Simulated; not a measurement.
C2H6O2, SMILES `OCCO` (charge 0, multiplicity 1).

Cartesian coordinates (Å):
```xyz
10

O     -0.9114    -0.5580    -1.1311
C     -0.4249     0.5555    -0.4000
C      0.4787     0.1059     0.7248
O      1.5461    -0.6700     0.2429
H     -1.5544    -1.0208    -0.5867
H      0.1456     1.1519    -1.1155
H     -1.2447     1.1739    -0.0126
H     -0.1129    -0.4554     1.4676
H      0.9045     0.9744     1.2351
H      1.1734    -1.2573    -0.4244
```
Charge 0, spin multiplicity 1.

Frozen-core energies in 6-31g from the program at a geometry from PBE0-D3(BJ)/def2-TZVP; the HF reference has <S^2> = 0.00 and the T1 diagnostic is 0.009.

| level | energy (Ha) |
|---|---|
| HF | -228.82627 |
| MP2 | -229.24931 |
| CCSD | -229.28090 |
| CCSD(T) | -229.28936 |

Task: Estimate the energies of CCSDT and CCSDT(Q), and give each level's difference from CCSDT(Q).

Result: 
| level | energy (Ha) | difference from CCSDT(Q) (mHa) |
|---|---|---|
| MP2 | -229.24931 | 41.86 |
| CCSD | -229.28090 | 10.27 |
| CCSD(T) | -229.28936 | 1.82 |
| CCSDT | -229.28996 | 1.21 |
| CCSDT(Q) | -229.29117 | 0.00 |
